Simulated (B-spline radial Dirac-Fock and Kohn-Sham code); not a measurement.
Model: independent-particle rates on relativistic LDA orbitals of the hole state (multipoles up to L = 3, Coulomb Auger matrix elements, transition energies from Dirac-Fock). Program: a radial atomic solver.

Q: A single inner-shell vacancy in a neutral atom gives this computed emission spectrum. Which element, which hole, and which lines?

```
energy (eV)  relative intensity
    12369.7                 7.1
    14410.7                11.4
    14615.3               100.0
    16882.0                 1.8
    17621.8                 2.3
    17672.4                21.2
    18396.4                 4.2
```

A: Americium (Z = 95), hole in L3 (2p3/2). In order of rising energy the lines are Lℓ (L3-M1), Lα2 (L3-M4), Lα1 (L3-M5), Lβ6 (L3-N1), Lβ15 (L3-N4), Lβ2 (L3-N5), Lβ5 (L3-O5).
